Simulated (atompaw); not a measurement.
**Building the PAW (atompaw) potential for Sr (PBE, scalar-relativistic).**

```json
{
 "Element": "Sr",
 "Generator": "atompaw 4.2.0.5",
 "Type": "PAW",
 "Functional": "PBE",
 "Relativity": "scalar-relativistic",
 "Frozen core": "[Kr]",
 "Valence charge": "2",
 "Reference configuration": "4d0 5s2 5p0",
 "Partial waves": "5s (bound): rc 3.00 bohr; 5s channel at 2.5 Ry: rc 3.00 bohr; 5p (bound, empty): rc 1.65 bohr; 5p channel at 0.45 Ry: rc 3.00 bohr; 4d (bound, empty): rc 3.00 bohr; 4d channel at 2.7 Ry: rc 3.00 bohr; 4f channel at -0.2 Ry: rc 2.95 bohr; 4f channel at 1.5 Ry: rc 3.00 bohr",
 "Local potential": "vpsmatchnc scheme with l = 4 at 0 Ry, radius 2.75 bohr",
 "Core correction": "smooth core density matched at 2.85 bohr",
 "Augmentation charge": "besselshape compensation charge, radius 2.40 bohr; PAW radius 3.00 bohr; waves and projectors: custom rrkj gramschmidtortho"
}
```

All-electron outer shells of the reference configuration (PBE, scalar-relativistic, ld1.x):

```
shell  level (eV)  outermost node (bohr)  outermost maximum (bohr)
   4s      -40.90                   0.59                      1.19
   4p      -22.82                   0.61                      1.33
   5s       -3.53                   1.65                      3.72
   5p       -1.28                   1.96                      4.83
   4d       -1.28                   0.65                      2.12
```

**Question.** Does this generation succeed?

**Answer.** No. atompaw 4.2.0.5 stopped with "atompaw: The overlap operator has at least one negative eigenvalue!": the overlap operator built from these waves and projectors is not positive definite. The 5p radius of 1.65 bohr lies inside the outermost node of the all-electron wave at 1.96 bohr.

The atompaw run behind this lasted 5 s of wall time on one thread (processor not recorded).
